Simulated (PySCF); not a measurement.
Input of a response calculation (the driver script's job line, then coordinates in Å):

```
{"job": {"kind": "uv", "xc": "PBE0", "basis": "def2-SVPD", "nstates": 6, "ntriplets": 2}, "charge": 0, "multiplicity": 1}
C     -2.537179    -1.599713    -0.008026
N     -1.366290    -1.561048     0.439513
C     -0.513701    -0.486833     0.253291
C     -0.909532     0.831525     0.482518
C      0.010304     1.857215     0.362829
C      1.317252     1.592608     0.000500
C      1.713220     0.278300    -0.225666
S      3.394929    -0.020846    -0.684038
C      0.810530    -0.760621    -0.085835
H     -2.986981    -0.831251    -0.643515
H     -3.145584    -2.460739     0.229432
H     -1.927358     1.036067     0.780456
H     -0.295456     2.876190     0.548382
H      2.035397     2.391220    -0.101793
H      3.289645    -1.346999    -0.745499
H      1.103204    -1.786131    -0.254911
```

Theory: TDDFT PBE0/def2-SVPD, vertical, gas phase, core orbitals frozen in the response (PySCF). Job line and output are in the format of a driver script around the code.

**Question.** Give the output.

**Answer.** 
```
coarse grid: 14632 points
cycle   1  E = -722.8885004493  dE =  1.563e+00  |g| = 3.692e-01  |ddm| = 1.217e+01
cycle   2  E = -722.8699853102  dE =  1.852e-02  |g| = 4.733e-01  |ddm| = 3.322e+00
cycle   3  E = -722.9265808747  dE = -5.660e-02  |g| = 9.564e-02  |ddm| = 1.709e+00
cycle   4  E = -722.9283832956  dE = -1.802e-03  |g| = 4.078e-02  |ddm| = 2.601e-01
cycle   5  E = -722.9286976684  dE = -3.144e-04  |g| = 1.635e-02  |ddm| = 1.426e-01
cycle   6  E = -722.9287725445  dE = -7.488e-05  |g| = 3.225e-03  |ddm| = 5.687e-02
cycle   7  E = -722.9287749196  dE = -2.375e-06  |g| = 1.340e-03  |ddm| = 1.210e-02
final grid: 138800 points
cycle   8  E = -723.0096918422  dE = -3.536e-05  |g| = 8.576e-03  |ddm| = 2.448e-01
cycle   9  E = -723.0096758100  dE =  1.603e-05  |g| = 1.131e-02  |ddm| = 7.430e-02
cycle  10  E = -723.0097118650  dE = -3.605e-05  |g| = 2.059e-03  |ddm| = 4.356e-02
cycle  11  E = -723.0097129093  dE = -1.044e-06  |g| = 4.412e-04  |ddm| = 4.901e-03
cycle  12  E = -723.0097129535  dE = -4.416e-08  |g| = 1.395e-04  |ddm| = 1.858e-03
cycle  13  E = -723.0097129583  dE = -4.850e-09  |g| = 3.256e-05  |ddm| = 5.610e-04
cycle  14  E = -723.0097129585  dE = -1.983e-10  |g| = 1.768e-05  |ddm| = 1.583e-04
converged SCF energy = -723.0097129585

Static polarisability (au): isotropic 114.272, principal 68.197 112.781 161.840

Singlet excitations
state   eV       nm        f      main configurations
  1   4.1187    301.0   0.06611   H->L 0.61, H-1->L 0.26
  2   4.2971    288.5   0.01054   H-1->L 0.57, H->L 0.30
  3   5.1148    242.4   0.08542   H->L+1 0.56, H->L+2 0.24
  4   5.1729    239.7   0.03583   H->L+2 0.62, H->L+1 0.18
  5   5.4805    226.2   0.07036   H-1->L+1 0.68, H->L+3 0.18, H->L+1 0.09
  6   5.7114    217.1   0.19534   H-2->L 0.75, H-1->L 0.11

Triplet excitations (Tamm-Dancoff, eV): 3.2376 3.8534
```

One conformer (not necessarily the lowest) at the GFN2-xTB geometry, without solvent, vibrations or thermal averaging.

The SCF starts on a coarse grid; the energy jumps when the final grid takes over, and dE counts afresh there. H and L stand for HOMO and LUMO.

Shape of the structure used: `[CH2:1]=[N:2][c:3]1[cH:4][cH:5][cH:6][c:7]([SH:8])[cH:9]1`: C1–N2–C3–C4 48°, H–S8–C7–C6 178°.

The TDDFT PBE0/def2-SVPD run behind this (16 atoms in its input) needed 1.9 min on one thread (processor not recorded).
